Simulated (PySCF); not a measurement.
Members of one series of related molecules.

All values: PBE0/pcSseg-1 (PySCF) at GFN2-xTB geometries, gas phase, one conformer each.

(1) Rank by the highest Hirshfeld charge on any atom, lowest value first.
A. `C1(=CC([Si@@H]1CC)=O)O[SiH3]`
B. `CC[Si@H]1C(=O)C=C1CN`
C. `CC[Si@H]1C(=O)C=C1N(C)C`
D. `CC#CC1=CC(=O)[Si@H]1CC`

(2) Rank by dipole moment, lowest first.
A. `[CH3:1][CH2:2][Si@H:3]1[C:4](=[O:5])[CH:6]=[C:7]1[CH2:8][SiH3:9]` with C1–C2–Si3–C4 -159°, C6–C7–C8–Si9 -100°
B. `[CH3:1][CH2:2][Si@@H:3]1[C:4](=[O:5])[CH:6]=[C:7]1[F:8]` with C1–C2–Si3–C4 41°
C. `[CH3:1][C:2]#[C:3][C:4]1=[CH:5][C:6](=[O:7])[Si@H:8]1[CH2:9][CH3:10]` with C6–Si8–C9–C10 155°
D. `[CH3:1][CH2:2][Si@H:3]1[C:4](=[O:5])[CH:6]=[C:7]1[CH2:8][C:9]#[N:10]` with C1–C2–Si3–C4 -31°, C6–C7–C8–C9 132°
E. `[CH3:1][CH2:2][Si@H:3]1[C:4](=[O:5])[CH:6]=[C:7]1[O:8][SiH3:9]` with C1–C2–Si3–C4 -153°, C6–C7–O8–Si9 1°
F. `[CH3:1][CH2:2][Si@H:3]1[C:4](=[O:5])[CH:6]=[C:7]1[CH:8]=[O:9]` with C1–C2–Si3–C4 85°, C6–C7–C8–O9 129°

(3) Rank by LUMO energy, highest first.
A. `CC[Si@H]1C(=O)C=C1C=O`
B. `CC[Si@H]1C=CC1=O`
C. `C1(N(C)C)[Si@H](C(C=1)=O)CC`
D. `CC[Si@H]1C(=O)C=C1C[SiH3]`
E. `CC[Si@H]1C(=O)C=C1/C=N/C`
F. `C1(CC#N)[Si@@H](CC)C(C=1)=O`

Results:

(1) C (+0.339 e), B (+0.353 e), D (+0.364 e), A (+0.406 e).

(2) F (1.15 D), D (2.33 D), B (2.73 D), E (4.11 D), A (4.27 D), C (4.89 D).

(3) C (-0.34 eV), D (-1.40 eV), B (-1.62 eV), F (-1.91 eV), E (-2.31 eV), A (-2.59 eV).

All values together:

```
                   SMILES                       change     formula  μ (D)  HOMO (eV)  LUMO (eV)  lowest IAO charge (e)  highest IAO charge (e)  lowest Hirshfeld charge (e)  highest Hirshfeld charge (e)
         CC[Si@H]1C=CC1=O                       parent     C5H8OSi   3.36      -6.56      -1.62             -0.534 (C)             +0.801 (Si)                   -0.247 (O)                   +0.358 (Si)
   CC#CC1=CC(=O)[Si@H]1CC  H on C replaced by propynyl    C8H10OSi   4.89      -6.40      -2.03             -0.533 (C)             +0.815 (Si)                   -0.254 (O)                   +0.364 (Si)
 CC[Si@H]1C(=O)C=C1/C=N/C    H on C replaced by CH=NMe   C7H11NOSi   4.33      -6.45      -2.31             -0.531 (C)             +0.810 (Si)                   -0.250 (O)                   +0.360 (Si)
   CC[Si@H]1C(=O)C=C1CC#N     H on C replaced by CH2CN    C7H9NOSi   2.33      -6.79      -1.91             -0.532 (C)             +0.797 (Si)                   -0.243 (O)                   +0.359 (Si)
    CCOC1=CC(=O)[Si@H]1CC     H on C replaced by OC2H5   C7H12O2Si   4.55      -6.20      -0.81             -0.533 (C)             +0.796 (Si)                   -0.271 (O)                   +0.353 (Si)
CC[Si@H]1C(=O)C=C1O[SiH3]     H on C replaced by OSiH3  C5H10O2Si2   4.11      -6.30      -1.06             -0.549 (O)             +0.866 (Si)                   -0.266 (O)                   +0.406 (Si)
     CC[Si@@H]1C(=O)C=C1F         H on C replaced by F    C5H7FOSi   2.73      -6.70      -1.42             -0.533 (C)             +0.788 (Si)                   -0.251 (O)                   +0.364 (Si)
CC[Si@H]1C(=O)C=C1C[SiH3]   H on C replaced by CH2SiH3   C6H12OSi2   4.27      -6.32      -1.40             -0.534 (C)             +0.785 (Si)                   -0.261 (O)                   +0.348 (Si)
     CC[Si@H]1C(=O)C=C1CN    H on C replaced by CH2NH2   C6H11NOSi   4.69      -6.29      -1.40             -0.568 (N)             +0.798 (Si)                   -0.257 (O)                   +0.353 (Si)
     CC[Si@H]1C(=O)C=C1SC      H on C replaced by SCH3   C6H10OSSi   3.68      -6.37      -1.33             -0.534 (C)             +0.811 (Si)                   -0.265 (O)                   +0.357 (Si)
  CC[Si@H]1C(=O)C=C1N(C)C      H on C replaced by NMe2   C7H13NOSi   6.63      -5.84      -0.34             -0.532 (C)             +0.763 (Si)                   -0.293 (O)                   +0.339 (Si)
    CC[Si@H]1C(=O)C=C1C=O       H on C replaced by CHO    C6H8O2Si   1.15      -6.95      -2.59             -0.532 (C)             +0.815 (Si)                   -0.236 (O)                   +0.371 (Si)
```

Conformers: `[CH3:1][CH2:2][Si@H:3]1[CH:4]=[CH:5][C:6]1=[O:7]` with C1–C2–Si3–C4 -162°; `[CH3:1][C:2]#[C:3][C:4]1=[CH:5][C:6](=[O:7])[Si@H:8]1[CH2:9][CH3:10]` with C6–Si8–C9–C10 155°; `[CH3:1][CH2:2][Si@H:3]1[C:4](=[O:5])[CH:6]=[C:7]1/[CH:8]=[N:9]/[CH3:10]` with C1–C2–Si3–C4 -157°, C6–C7–C8–N9 172°; `[CH3:1][CH2:2][Si@H:3]1[C:4](=[O:5])[CH:6]=[C:7]1[CH2:8][C:9]#[N:10]` with C1–C2–Si3–C4 -31°, C6–C7–C8–C9 132°; `[CH3:1][CH2:2][O:3][C:4]1=[CH:5][C:6](=[O:7])[Si@H:8]1[CH2:9][CH3:10]` with C1–C2–O3–C4 180°, C2–O3–C4–C5 0°, C6–Si8–C9–C10 150°; `[CH3:1][CH2:2][Si@H:3]1[C:4](=[O:5])[CH:6]=[C:7]1[O:8][SiH3:9]` with C1–C2–Si3–C4 -153°, C6–C7–O8–Si9 1°; `[CH3:1][CH2:2][Si@@H:3]1[C:4](=[O:5])[CH:6]=[C:7]1[F:8]` with C1–C2–Si3–C4 41°; `[CH3:1][CH2:2][Si@H:3]1[C:4](=[O:5])[CH:6]=[C:7]1[CH2:8][SiH3:9]` with C1–C2–Si3–C4 -159°, C6–C7–C8–Si9 -100°; `[CH3:1][CH2:2][Si@H:3]1[C:4](=[O:5])[CH:6]=[C:7]1[CH2:8][NH2:9]` with C1–C2–Si3–C4 -162°, C6–C7–C8–N9 142°, C7–C8–N9–H -67° and 174°; `[CH3:1][CH2:2][Si@H:3]1[C:4](=[O:5])[CH:6]=[C:7]1[S:8][CH3:9]` with C1–C2–Si3–C4 -156°, C6–C7–S8–C9 -1°; `[CH3:1][CH2:2][Si@H:3]1[C:4](=[O:5])[CH:6]=[C:7]1[N:8]([CH3:9])[CH3:10]` with C1–C2–Si3–C4 -36°; `[CH3:1][CH2:2][Si@H:3]1[C:4](=[O:5])[CH:6]=[C:7]1[CH:8]=[O:9]` with C1–C2–Si3–C4 85°, C6–C7–C8–O9 129°.

Problem. Give the shifts from the parent, `CC[Si@H]1C=CC1=O`.

Solution. 
```tsv
SMILES	change in μ (D)	change in HOMO (eV)	change in LUMO (eV)
CC#CC1=CC(=O)[Si@H]1CC	+1.53	+0.16	-0.41
CC[Si@H]1C(=O)C=C1/C=N/C	+0.97	+0.11	-0.69
CC[Si@H]1C(=O)C=C1CC#N	-1.03	-0.23	-0.29
CCOC1=CC(=O)[Si@H]1CC	+1.19	+0.36	+0.81
CC[Si@H]1C(=O)C=C1O[SiH3]	+0.75	+0.26	+0.56
CC[Si@@H]1C(=O)C=C1F	-0.63	-0.14	+0.20
CC[Si@H]1C(=O)C=C1C[SiH3]	+0.91	+0.24	+0.22
CC[Si@H]1C(=O)C=C1CN	+1.33	+0.27	+0.22
CC[Si@H]1C(=O)C=C1SC	+0.32	+0.19	+0.29
CC[Si@H]1C(=O)C=C1N(C)C	+3.27	+0.72	+1.28
CC[Si@H]1C(=O)C=C1C=O	-2.21	-0.39	-0.97
```

Run times: 12 timed runs behind this (PBE0/pcSseg-1 NMR shielding; inputs of 15 to 23 atoms) needed 23 to 77 s of wall time each (median 69 s), on one thread of Arm Neoverse V1 or Arm Neoverse V2. The hosts were shared with other jobs, which can slow a run.
